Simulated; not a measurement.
Cu(CO)Me (C₂H₃CuO). The state is a triplet with charge 0. Geometry PBE-D4/def2-SVP, that of the neutral singlet; atoms count from 1.

Cartesian coordinates in Å:
```
Cu -0.0475 0.5494 -0.2025
C -0.2477 2.2241 -0.8885
O -0.3909 3.2707 -1.3395
C 0.1415 -1.2277 0.4963
H -0.7542 -1.8489 0.2785
H 0.2789 -1.2199 1.5992
H 1.0198 -1.7477 0.0564
```

At PBE0-D4/def2-TZVP a singlet of charge 0 lies 3.12 eV below the triplet at the same geometry.

Question: Estimate the Mulliken populations from the PBE0/def2-TZVP orbitals of the program.

Answer: 
```csv
atom,charge (e),spin (α − β),d electrons
Cu1,0.25,1.05,9.45
C2,-0.15,0.51,–
O3,-0.11,0.21,–
C4,-0.44,0.25,–
H5,0.15,-0.01,–
H6,0.15,0.00,–
H7,0.15,0.00,–
```
Mulliken values depend strongly on the basis.

Question: Where does the spin sit?

Answer: Summed by element: Cu 1.05, C 0.75, O 0.21, H -0.02, of 2 unpaired in all. Largest on single atoms: Cu1 1.05, C2 0.51, C4 0.25.

Question: And the Mayer bond orders between heavy atoms (over 0.3)?

Answer: Cu1–C2 0.95 (1.82 Å); Cu1–C4 0.89 (1.92 Å); C2–O3 2.17 (1.15 Å).
